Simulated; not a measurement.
Input (SVWN5/def2-TZVPD):

Input:
```yaml
crystal:
  periodic: [false, false, false]
  atoms:
    - {symbol: Hf, position_ang: [-0.02992658, -0.00478108, 0.01292903]}
    - {symbol: H, position_ang: [1.38271578, -0.31531675, 1.06872269]}
    - {symbol: H, position_ang: [0.35885004, 1.64030924, -0.57802080]}
    - {symbol: H, position_ang: [0.41314789, -0.98075490, -1.42159222]}
basis:
  gaussian:
    orbitals: def2-TZVPD
hamiltonian:
  xc: {name: SVWN5}
total_charge: 1
output: {forces: true}
```

End of the output:

```
WARN dft: RAYON_NUM_THREADS=1 ignored (pool sized by the plan → 1); use --threads N
Functional definition: SVWN5
integrals: 0.01 GiB planned
520 factors; their error is unknown
mean field: 0.14 GiB planned
mean field evaluation 1: about -1337.9743 eV, gradient 2.7e1 eV
mean field evaluation 2: about -1335.3627 eV, gradient 4.0e1 eV
mean field evaluation 4: about -1340.4421 eV, gradient 2.4e0 eV
mean field evaluation 8: about -1340.4601 eV, gradient 5.6e-2 eV
mean field evaluation 16: about -1340.4474 eV, gradient 1.0e-5 eV
mean field -1340.44737685 eV, -49.2605325114 hartree, gradient 1.0e-5 eV, S^2 0.000000; 0 other end points of the search recorded, 0 dependent functions left out
the calculation of the forces begins
reference -1340.44742104 eV, -49.2605341355 hartree; 7, 7 occupied and 63, 63 virtual orbitals, 520 factors
Total energy: -1340.44742104 eV, -49.2605341355 hartree
Atom 0 at    -0.029927    -0.004781     0.012929 Å, force    -0.246580    -0.039363     0.106566 eV/Å
Atom 1 at     1.382716    -0.315317     1.068723 Å, force     0.100022     0.001573     0.001495 eV/Å
Atom 2 at     0.358850     1.640309    -0.578021 Å, force     0.072538     0.054067    -0.042708 eV/Å
Atom 3 at     0.413148    -0.980755    -1.421592 Å, force     0.074020    -0.016277    -0.065352 eV/Å
Dipole moment:    -0.608069    -0.097145     0.262701 e Å
```
